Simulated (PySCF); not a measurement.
**33S chemical shifts**

Method: GFN2-xTB geometry, NMR shieldings at PBE0/pcSseg-1/GIAO, in PySCF (non-relativistic Hamiltonian, gas phase, one computed conformer, fast rotation and ring inversion assumed for equivalent nuclei).

Shieldings were converted by a linear fit to measured shifts: 33S: δ = 158.28 − 0.937σ (rms 33.3 ppm, 20 shifts vs sulfate, solution or neat liquid). A few per cent of atoms miss by over 2 rms, more outside the fitted compound classes.

Q: Give the 33S shifts of `C#C[Si@H](F)S[SiH2]F`, `CC[Si@@H](SC)S[SiH2]N`, `S[SiH2]Cc1ccccc1`.

A: 
| compound | environment | δ (ppm) |
| --- | --- | --- |
| C#C[Si@H](F)S[SiH2]F | sulfur bonded to 2 Si | -450 |
| [CH3:1][CH2:2][Si@@H:3]([S:4][CH3:5])[S:6][SiH2:7][NH2:8] | S4: sulfur bonded to C, Si | -462 |
| [CH3:1][CH2:2][Si@@H:3]([S:4][CH3:5])[S:6][SiH2:7][NH2:8] | S6: sulfur bonded to 2 Si | -495 |
| S[SiH2]Cc1ccccc1 | sulfur bonded to Si, H | -579 |

Q: Match the shifts -72, -462, -578, -663 ppm to `C=C[Si]1(S[SiH3])CC1`, `C=CCc1csc([SiH3])c1`, `C=C(C=O)[SiH2]S`, `CCS[SiH2][SiH]([SiH3])[SiH3]`.

A: -72: C=CCc1csc([SiH3])c1 (aromatic ring sulfur); -462: CCS[SiH2][SiH]([SiH3])[SiH3] (sulfur bonded to C, Si); -578: C=C(C=O)[SiH2]S (sulfur bonded to Si, H); -663: C=C[Si]1(S[SiH3])CC1 (sulfur bonded to 2 Si).

Cost: 7 timed runs behind this (PBE0/pcSseg-1 NMR shielding; inputs of 11 to 21 atoms) took 16 to 94 s of wall time each (median 56 s), on one thread of various Arm Neoverse and Intel Xeon processors (where recorded). Some hosts were shared, so the times are rough.
